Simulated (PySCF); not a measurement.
Ga(NH2tBu)H3, C4H14GaN.
Cartesian coordinates in Å at the PBE0-D3(BJ)/def2-SVP level; atoms count from 1:
```
atom  x, y, z in Å
Ga1    1.0557   -0.0829   -2.4215
N2     1.0224   -0.0487   -0.2742
C3    -0.2209    0.0181    0.5421
C4     0.1535   -0.0036    2.0243
C5    -0.9450    1.3149    0.1986
C6    -1.0831   -1.1907    0.1966
H7     1.5540   -0.8810   -0.0103
H8     1.6252    0.7405   -0.0325
H9     0.6974   -0.9262    2.2842
H10   -0.7472    0.0409    2.6543
H11    0.7882    0.8580    2.2875
H12   -0.3162    2.1920    0.4215
H13   -1.2086    1.3508   -0.8675
H14   -1.8657    1.4020    0.7932
H15   -1.3468   -1.1977   -0.8703
H16   -0.5562   -2.1323    0.4199
H17   -2.0095   -1.1747    0.7885
H18    2.6405   -0.0897   -2.5246
H19    0.3146    1.2680   -2.7797
H20    0.3100   -1.4438   -2.7307
```

The calculation used PBE0-D3(BJ)/def2-SVP geometry optimisation, gas phase (PySCF 2.14.0).

**Question.** Which atoms are bound to Ga1, and at what distances?

**Answer.** 4 atoms: H19 1.582 Å, H20 1.582 Å, H18 1.588 Å, N2 2.148 Å. The nearest atom not counted as bound is H7, at 2.59 Å (others tie with it).

**Question.** List the angles at Ga1.

**Answer.** 
| angle | degrees | distance of the outer atoms (Å) |
| --- | --- | --- |
| H19–Ga1–H20 | 118.0 | 2.71 |
| H18–Ga1–H19 | 117.2 | 2.71 |
| H18–Ga1–H20 | 117.0 | 2.70 |
| N2–Ga1–H19 | 101.9 | 2.92 |
| N2–Ga1–H20 | 101.6 | 2.91 |
| N2–Ga1–H18 | 94.6 | 2.77 |

**Question.** Describe the arrangement about Ga1 in numbers.

**Answer.** Angles from 94.6° to 118.0°; τ4 = (360° − α − β)/141° = 0.89 with α and β the two widest (0 for a square, 1 for a tetrahedron).

**Question.** What are the other bond lengths?

**Answer.** N2–C3 1.489 Å; N2–H7, N2–H8 1.022 Å; C3–C4, C3–C5, C3–C6 1.526 Å; C4–H9 and 8 like bonds 1.101 Å.

**Question.** Give some angles away from the centre.

**Answer.** Ga1–N2–C3 124.2°, N2–C3–C4 109.0°, N2–C3–C5 108.1°, C4–C3–C5 110.3°, C5–C3–C6 110.8°.

Point group: near Cs, missed by 0.16 Å at most; the miss may be what the optimiser left on a soft mode. Charge 0, singlet. Whether it is a minimum is left open (no frequencies).

The PBE0-D3(BJ)/def2-SVP geometry optimisation behind this (20 atoms in its input) took 5.9 min on one thread of Intel Xeon at 2.5 GHz, with a peak memory of 0.74 GiB. The host was shared with other jobs, which can slow a run.
